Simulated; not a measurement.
Isomers of CH₇ClGeSi, relaxed with PBE0-D4/def2-TZVP; electronic energies, one conformer each and not always the lowest. Functionals use def2-TZVPP; CBS adds triple-zeta CCSD(T) − MP2 to the MP2 limit of def2-TZVPP and def2-QZVPP.

Outer-core shells of Ge are correlated without core-valence functions. Scalar relativity is left out up to krypton. Spin–orbit coupling is left out.

(1) Order them by energy at frozen-core CCSD(T)/CBS, lowest first. (Best estimate.)
A. `C[SiH](Cl)[GeH3]`
B. `[SiH3][CH2][GeH2][Cl]`
C. `ClC[SiH2][GeH3]`
D. `[CH3][GeH]([SiH3])[Cl]`
E. `[CH3][GeH2][SiH2]Cl`

(2) How do r2SCAN-D4, ωB97M-V, HF/CBS(def2), B3LYP place them (kcal/mol, against `C[SiH](Cl)[GeH3]`)? (Estimate.)

## Answers

(1) A (0.0 kcal/mol), E (4.5 kcal/mol), D (7.3 kcal/mol), B (11.0 kcal/mol), C (41.8 kcal/mol).

(2) Computed: 
```
                  isomer  r2SCAN-D4  ωB97M-V  HF/CBS(def2)  B3LYP
       `ClC[SiH2][GeH3]`       42.8     42.0          42.9   41.5
   `[CH3][GeH2][SiH2]Cl`        5.6      5.3           4.4    4.7
`[CH3][GeH]([SiH3])[Cl]`        8.0      7.8           5.4    6.6
 `[SiH3][CH2][GeH2][Cl]`       13.0     11.1           8.2   12.1
```

B3LYP here is the variant with VWN-RPA as its local correlation; programs differ in this.

Wall-clock times of runs on species here (11 atoms): PBE0-D4/def2-TZVPP single point (5 runs), 3.3 to 4.7 s each; CCSD(T)/def2-TZVPP single point (5 runs), 2.6 to 4 min each. They ran on 4 threads of Arm Neoverse V1 or Arm Neoverse V2. The hosts were shared, so the times are rough. The program was a development build.
